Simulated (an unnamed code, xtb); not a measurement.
One start relaxed at several levels (xtb for GFN2-xTB, else the unnamed code in def2-TZVPD with def2 ECPs; the unnamed code runs restricted): [SnI3]−, start shape: pyramidal, angles summing to 284°.

```xyz
4

Sn     0.3582     0.7593     0.7993
I     -0.2500     1.5667    -1.9368
I     -2.0883    -0.7939     1.1298
I      1.9801    -1.5321     0.0077
```
Charge -1, spin multiplicity 1.

Bonds are judged by distance (1.2 times the sum of covalent radii, 1.32 for bridging hydrogen, 1.5 where pieces are held stiffly; atoms across a flat four-ring of two O, N, S or halogen bridges, and doubly bridged s-block atoms, are not joined).

```json
[
 {"level": "GFN2-xTB", "first stationary point": "minimum", "lowering from it (kcal/mol)": "0.0", "final structure": "same bonds, pyramidal, angles summing to 307°", "point group": "C3v", "I–Sn bonds (Å)": "2.836", "lowest mode (cm⁻¹)": "46", "rough cost (core-s, shared machine)": "-"},
 {"level": "PBE-D3(BJ)", "first stationary point": "minimum", "lowering from it (kcal/mol)": "0.0", "final structure": "?", "point group": "C3v", "I–Sn bonds (Å)": "?", "lowest mode (cm⁻¹)": "40", "rough cost (core-s, shared machine)": "90"}
]
```

Q: Estimate the withheld PBE-D3(BJ) entries.

A: 
- PBE-D3(BJ), final structure: same bonds, pyramidal, angles summing to 299°
- PBE-D3(BJ), I–Sn bonds (Å): 2.888
